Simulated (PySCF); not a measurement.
These 3 structures share the formula C2H7NSi. Method: PySCF 2.14.0, PBE0-D3(BJ)/def2-SVP geometry optimisation, gas phase. Energies are electronic, without zero-point or thermal terms, for one conformer each. No frequencies were run at this level. Point groups hold within 0.08 Å.

Question: Rank from lowest to highest electronic energy at this level (kcal/mol).
A. `[CH2:1]=[CH:2][SiH2:3][NH2:4]` with C1–C2–Si3–N4 125°, C2–Si3–N4–H 161° and -58°
B. `C/N=C/[SiH3]`
C. `[CH2:1]=[N:2][SiH2:3][CH3:4]` with C1–N2–Si3–C4 122°

Answer: A (0.0), C (2.8), B (23.8).

As drawn, the lowest has an N–H bond and a C=C bond outside aromatic rings, which the highest lacks; the highest has a C=N bond, which the lowest lacks.

```tsv
SMILES	E (Eh)	E rel (kcal/mol)	dipole (D)	point group	A, B, C (MHz)
C=C[SiH2]N	-424.19349	0.0	1.15	C1	15255, 3119, 2885
C=N[SiH2]C	-424.18896	2.8	1.13	C1	14556, 3328, 3017
C/N=C/[SiH3]	-424.15549	23.8	1.49	near Cs	30144, 2443, 2356
```

Cost: 3 timed runs behind this (PBE0-D3(BJ)/def2-SVP geometry optimisation; inputs of 11 atoms) took 17 to 37 s of wall time each, on one thread of Arm Neoverse N1 or Arm Neoverse V1 (where recorded). Some hosts were shared with other jobs.
